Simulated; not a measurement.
Reactions of ClH₃Sn, SMILES `[Cl][SnH3]`.

Program: an electronic-structure code. Geometries: PBE0-D4/def2-TZVP. ΔE: electronic, gas phase. CCSD(T)/CBS adds triple-zeta CCSD(T) − MP2 to the extrapolated MP2 energy (def2 sets, frozen cores). This one scheme is used for every species, atoms too. DFT in def2-TZVPP. B3LYP here is the variant with VWN-RPA as its local correlation; programs differ in this. No spin–orbit coupling; open shells (•) take unrestricted orbitals. Spin–orbit coupling would lower the free atoms: a little for Cl. Elements past krypton have def2 core potentials. For Se, Sn outer-core shells are correlated without core-valence functions, so the limit isn't a true one: a few kJ/mol of doubt a bond, and 10 to 20 or more in all where bonds break to atoms. Scalar relativity is left out up to krypton. One conformer a species, not always the lowest.

```tsv
reaction	CCSD(T)/CBS(def2) (kJ/mol)
`[Cl][SnH3]` + `Cl[CH2][AlH][SeH]` → `[Cl][SnH2][SeH]` + `[AlH2][CH2]Cl`	51
`[Cl][SnH3]` → Cl• + `[SnH3]`•	406
`[Cl][SnH3]` → H• + `[Cl][SnH2]`•	337
`[Cl][SnH3]` + `BN=CSC` → `C[S][SnH2][Cl]` + `BN=C`	-69
`[Cl][SnH3]` + `OCF` → `FC[O][SnH3]` + HCl	65
`[Cl][SnH3]` + `B[SiH](C)CO` → `O[CH2][SnH2][Cl]` + `B[SiH2]C`	?
`[Cl][SnH3]` + `C=C[SiH2][SiH](F)F` → `C=C[SiH2][SnH3]` + `F[SiH](F)Cl`	?
`[Cl][SnH3]` + `[AlH2][SH]` → `[AlH2][S][SnH3]` + HCl	?
`[Cl][SnH3]` + `CO[SiH2][SiH3]` → `[SiH3][SiH2][O][SnH3]` + `CCl`	24
`[Cl][SnH3]` + `FB(F)[Si](Cl)(Cl)Cl` → `[Cl][SnH2][Si](Cl)(Cl)Cl` + `FBF`	-57
```

(1) Fill in the missing values. (Estimate.)

Largest T1 diagnostic: 0.016, for `BN=C`.

## Answers

(1) Computed: `[Cl][SnH3]` + `B[SiH](C)CO` → `O[CH2][SnH2][Cl]` + `B[SiH2]C`: +5.8 kJ/mol; `[Cl][SnH3]` + `C=C[SiH2][SiH](F)F` → `C=C[SiH2][SnH3]` + `F[SiH](F)Cl`: -55.8 kJ/mol; `[Cl][SnH3]` + `[AlH2][SH]` → `[AlH2][S][SnH3]` + HCl: +19.8 kJ/mol.

Wall-clock times of runs on species here (2 to 14 atoms): PBE0-D4/def2-TZVPP single point (26 runs), 0.2 to 8 s each on 2 to 4 threads, plus one NVIDIA H100 GPU for 2 of the runs; PBE0-D4/def2-TZVP vibrational analysis (19 runs), 1.5 s to 5.9 min each on 2 to 4 threads. They ran on various AMD EPYC, Arm Neoverse and Intel Xeon processors (where recorded). Some hosts and some GPUs were shared, and the program was a development build.
